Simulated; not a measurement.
def2 core potentials replace the inner electrons of Sn.

B3LYP has the VWN-RPA correlation part, as in Gaussian. 

Cartesian coordinates (Å):
```xyz
62

Sn     2.1514     0.0000    -0.1253
Sn     0.4444     2.8096     0.2883
Sn    -2.8092     2.8240    -0.2075
Sn    -4.4453    -0.0018     0.1923
Sn    -2.8085    -2.8269    -0.2082
Sn     0.4452    -2.8103     0.2904
O      1.3838     1.3326     1.4045
O     -1.3523     2.8985     1.3468
O     -3.6504     1.5721     1.3025
O     -3.6506    -1.5755     1.3029
O     -1.3529    -2.9003     1.3464
O      1.3835    -1.3302     1.4033
Sn     0.7375    -0.0003     2.9516
Sn    -2.2211     1.7024     2.9112
Sn    -2.2204    -1.7057     2.9112
O     -1.2252    -0.0017     2.1109
O     -0.3294     1.6010     3.9380
O     -3.1186    -0.0013     3.8808
O     -0.3209    -1.6157     3.9226
O      1.2764     1.5768    -1.2250
O     -1.0219     2.9042    -1.2718
O     -3.7394     1.3278    -1.3232
O     -3.7397    -1.3306    -1.3232
O     -1.0201    -2.9059    -1.2708
O      1.2778    -1.5781    -1.2245
Sn    -0.1363     1.7001    -2.8235
Sn    -3.0914    -0.0018    -2.8901
Sn    -0.1351    -1.7021    -2.8225
O     -1.1438    -0.0011    -2.0273
O     -2.0187     1.5799    -3.8892
O     -2.0183    -1.5832    -3.8879
O      0.8457    -0.0010    -3.7465
H      1.2786     4.2954     0.4392
H     -3.6645     4.2959    -0.3617
H     -6.1513    -0.0010     0.2957
H     -3.6636    -4.2989    -0.3625
H      1.2809    -4.2950     0.4423
H      2.1347     0.0011     3.9524
H     -2.9530     2.9360     3.8543
H     -2.9524    -2.9364     3.8580
H      0.0278     2.2441     4.5798
H     -3.8503    -0.0002     4.5271
H      0.0036    -2.2010     4.6332
H      0.5680     2.9303    -3.7938
H     -4.5055    -0.0015    -3.8641
H      0.5693    -2.9316    -3.7936
H     -2.4121     2.2726    -4.4543
H     -2.4105    -2.2738    -4.4563
H      1.1407    -0.0010    -4.6780
C      4.3734     0.0006    -0.1620
C      4.8013     1.2735    -0.8924
C      4.8019    -1.2714    -0.8935
C      4.7911     0.0000     1.3101
H      5.9130     1.3100    -0.9127
H      4.4512     1.3002    -1.9432
H      4.4553     2.1944    -0.3819
H      4.4515    -1.2975    -1.9442
H      4.4565    -2.1930    -0.3837
H      5.9135    -1.3072    -0.9141
H      4.4361    -0.9010     1.8496
H      4.4366     0.9010     1.8500
H      5.9021    -0.0003     1.3630
```
Charge +2, spin multiplicity 1.

### Question
Predict the HOMO–LUMO gap, vertical electron affinity (Delta-SCF), total energy, LUMO and HOMO from B3LYP-D3(BJ)/def2-SVP // PBE-D3(BJ)/def2-SVP.

### Answer

| Item | Value |
|---|---|
| HOMO–LUMO gap | 4.72 eV |
| vertical electron affinity (Delta-SCF) | 6.48 eV |
| total energy | -4244.2433 Ha |
| LUMO | -7.57 eV |
| HOMO | -12.30 eV |
